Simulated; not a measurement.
Species: Es II. Configuration: [Rn] 5f10 7s2 (not the ground configuration).

All-electron calculation, scalar-relativistic Kohn-Sham, PBE, spin-polarised, spherical densities, point nucleus; open shells are filled with parallel spins first (spin-orbit coupling, left out, can overturn this in heavy ions). Program: a radial shooting solver on a logarithmic mesh with Libxc functionals.

Energy parts (hartree):
total: -33830.7245
kinetic: 41332.7519
electron-nucleus: -87029.6269
Hartree: 12406.2294
exchange-correlation: -540.0789

Orbitals (lengths in bohr, moments of r in powers of bohr; r(90%) holds 90 % of the orbital's charge):
orbital  occ.  eigenvalue (hartree)  r(90%)   <1/r>
1s up       1             -5122.457  0.0227   142.0
1s down     1             -5122.457  0.0227   142.0
2s up       1             -986.0836  0.0801   33.45
2s down     1             -986.0830  0.0801   33.45
2p up       3             -794.3079  0.0799   26.56
2p down     3             -794.3072  0.0799   26.56
3s up       1             -255.0167   0.194   12.21
3s down     1             -254.9962   0.194   12.21
3p up       3             -202.7463   0.207   10.31
3p down     3             -202.7243   0.207   10.31
3d up       5             -162.8717   0.195   9.473
3d down     5             -162.8544   0.195   9.474
4s up       1             -68.01262   0.405   5.348
4s down     1             -67.99953   0.405   5.347
4p up       3             -51.01528   0.446   4.593
4p down     3             -51.00459   0.446   4.593
4d up       5             -35.82856   0.472   4.144
4d down     5             -35.81652   0.471   4.144
4f up       7             -20.37564   0.476   3.805
4f down     7             -20.35610   0.476   3.805
5s up       1             -15.95066   0.813   2.466
5s down     1             -15.88891   0.812   2.470
5p up       3             -10.53370   0.930   2.094
5p down     3             -10.45455   0.928   2.098
5d up       5              -5.36475    1.10   1.759
5d down     5              -5.27293    1.10   1.762
5f up       7              -0.66335    1.74   1.214
5f down     3              -0.57553    1.79   1.201
6s up       1              -2.61605    1.79   1.056
6s down     1              -2.53675    1.80   1.048
6p up       3              -1.33095    2.29  0.8175
6p down     3              -1.27619    2.32  0.8061
7s up       1              -0.40549    4.79  0.3769
7s down     1              -0.39677    4.86  0.3712

The highest occupied level is 7s down at -10.797 eV. Spin moment in Bohr magnetons: 4. The density falls to 0.001 e/bohr^3 at r = 4.69 bohr.

Timing: the calculation behind this took 0.35 s (wall time) on one thread (processor not recorded).
